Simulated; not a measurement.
Basis-set extrapolation for CH3BCl2 (`CB(Cl)Cl`) (PBE0-D4/def2-TZVP geometry, frozen core). Multiplicity 1, RHF reference.

```json
{"": "HF", "def2-TZVPP": "-983.443371", "def2-QZVPP": "-983.471449"}
{"": "MP2 correlation", "def2-TZVPP": "-0.652403", "def2-QZVPP": "-0.708789"}
{"": "CCSD(T) correlation", "def2-TZVPP": "-0.729625", "def2-QZVPP": "not run"}
```

Energies in hartree. Use E(X) = E(∞) + A·exp(−7.88·√X) for Hartree–Fock and E(X) = E(∞) + B·X^(−2.97) for correlation, with X = 3 and 4, and add CCSD(T) minus MP2 of the smaller set to the MP2 limit.

What is the CCSD(T) energy at the basis-set limit?

HF limit: -983.471449 + (-0.028078) × 0.13774 = -983.47532. MP2 limit: -0.708789 + (-0.056386) × 0.74074 = -0.75056. Higher-order term: -0.729625 − (-0.652403) = -0.07722. Total: -984.30310 hartree, 341.6 kJ/mol below CCSD(T)/def2-TZVPP.

Wall times of runs on this molecule (7 atoms): PBE0-D4/def2-TZVPP single point, 1.6 s; PBE0-D4/def2-TZVP vibrational analysis, 52 s. They ran on 4 threads of Arm Neoverse V1. The hosts were shared with other jobs. The program was a development build.
